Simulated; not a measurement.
Pulling on the Ga1–Cl4 bond in ClGaH2 (SMILES [Cl][GaH2]) (multiplicity 1 held, fragments rigid). Energies count from the point at 2.166 Å.
Geometry at that point (charge 0, multiplicity 1):
```csv
atom,x (Å),y (Å),z (Å)
Ga,-0.0029,-0.2319,-0.6712
H,-1.4091,-0.3118,-1.3346
H,1.3979,-0.5822,-1.2533
Cl,0.0059,0.4754,1.3761
```

Restricted levels (R-, RO-) in cc, def2 and unpolarised 6-31G sets keep to the state of the molecule at rest. Unrestricted levels (U-) break spin symmetry where that is lower. Active spaces are followed from a long bond inwards. Of the coupled-cluster curves, these end over 12 kcal/mol above U-CCSD(T), on another limit or by the restricted method's failure: R-CCSD/def2-SVP. Curves can end on different states.

Frozen-core correlation. Filled d and f shells under p-block atoms count as core.

The values were computed with an electronic-structure code. Values without a source in brackets are computed.

Energies in kcal/mol.

```csv
R (Å),R-CCSD/def2-SVP,U-CCSD/def2-SVP,R-CCSD(T)/def2-SVP,U-CCSD(T)/def2-SVP,R-CCSDT/def2-SVP,"FIC-MRCISD+Q on CASSCF(6,4)/def2-SVP"
1.733,68.0,68.0,68.1,68.1,68.2,68.1
1.949,11.8,11.8,11.9,11.9,12.0,11.9
2.166,0.0,0.0,0.0,0.0,0.0,0.0
2.383,6.7,6.7,6.6,6.6,6.6,6.5
2.599,20.5,20.5,20.2,20.2,20.1,19.9
2.924,43.7,43.7,43.1,43.1,42.9,42.6
3.249,64.8,64.9,63.6,64.0,63.3,62.9
3.791,91.4,90.7,87.9,90.6,87.9,87.1
4.332,107.7,100.1,96.1,101.2,100.2,98.7
4.982,116.9,102.3,78.4,103.6,104.6,102.7
5.848,120.8,102.9,36.1,104.2,105.3,103.7
6.931,121.8,103.0,16.0,104.3,105.3,103.9
```

Doubts at one or more of the structures used: a restricted determinant that unrestricted orbitals would lower (R-CCSD/def2-SVP, R-CCSD(T)/def2-SVP, R-CCSDT/def2-SVP); T1 above 0.05 (R-CCSD/def2-SVP, U-CCSD/def2-SVP, R-CCSD(T)/def2-SVP, U-CCSD(T)/def2-SVP, R-CCSDT/def2-SVP); other coupled-cluster roots lie near (R-CCSD/def2-SVP, R-CCSD(T)/def2-SVP, R-CCSDT/def2-SVP); a spin-contaminated determinant (U-CCSD/def2-SVP, U-CCSD(T)/def2-SVP); active orbitals that take no part (FIC-MRCISD+Q on CASSCF(6,4)/def2-SVP).
